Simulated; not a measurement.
Rh15+, 30 electrons, occupied as [Ar] 3d10 4s2.

All-electron calculation, scalar-relativistic Kohn-Sham, LDA (Slater exchange, Perdew-Wang correlation), spin-unpolarised, spherical densities, finite nucleus; Fermi nuclear charge, rms radius 4.4945 fm. Program: a radial shooting solver on a logarithmic mesh with Libxc functionals.

Energy parts (Ry):
total: -9396.54101
kinetic: 9734.87555
electron-nucleus: -21876.16789
Hartree: 2988.82025
exchange-correlation: -244.06891

Orbitals (lengths in bohr, moments of r in powers of bohr; r(max) is where P^2 peaks):
[
 {"orbital": "1s", "occ.": "2", "eigenvalue (Ry)": "-1717.876", "r(max)": "0.02120", "<r^4>": "5.383e-06"},
 {"orbital": "2s", "occ.": "2", "eigenvalue (Ry)": "-271.4906", "r(max)": "0.1199", "<r^4>": "0.0009684"},
 {"orbital": "2p", "occ.": "6", "eigenvalue (Ry)": "-246.2897", "r(max)": "0.09571", "<r^4>": "0.0006916"},
 {"orbital": "3s", "occ.": "2", "eigenvalue (Ry)": "-68.93417", "r(max)": "0.3502", "<r^4>": "0.04502"},
 {"orbital": "3p", "occ.": "6", "eigenvalue (Ry)": "-60.61967", "r(max)": "0.3427", "<r^4>": "0.04770"},
 {"orbital": "3d", "occ.": "10", "eigenvalue (Ry)": "-47.36252", "r(max)": "0.2877", "<r^4>": "0.04484"},
 {"orbital": "4s", "occ.": "2", "eigenvalue (Ry)": "-27.89586", "r(max)": "0.8191", "<r^4>": "0.9457"},
 {"orbital": "4p", "occ.": "0", "eigenvalue (Ry)": "-25.08418", "r(max)": "0.8504", "<r^4>": "1.135"},
 {"orbital": "4d", "occ.": "0", "eigenvalue (Ry)": "-20.74358", "r(max)": "0.8941", "<r^4>": "1.516"},
 {"orbital": "4f", "occ.": "0", "eigenvalue (Ry)": "-16.36184", "r(max)": "0.8689", "<r^4>": "1.893"},
 {"orbital": "5s", "occ.": "0", "eigenvalue (Ry)": "-15.07515", "r(max)": "1.547", "<r^4>": "9.039"}
]

The highest occupied level is 4s at -379.54 eV. The density falls to 0.001 e/bohr^3 at r = 1.77 bohr. Summed over all electrons, <r^2> = 4.747 bohr^2, which gives a Langevin (diamagnetic) susceptibility term of -3.76 x 10^-6 cm^3/mol.

Run time: the calculation behind this took 4.2 s of wall time on one thread (processor not recorded).
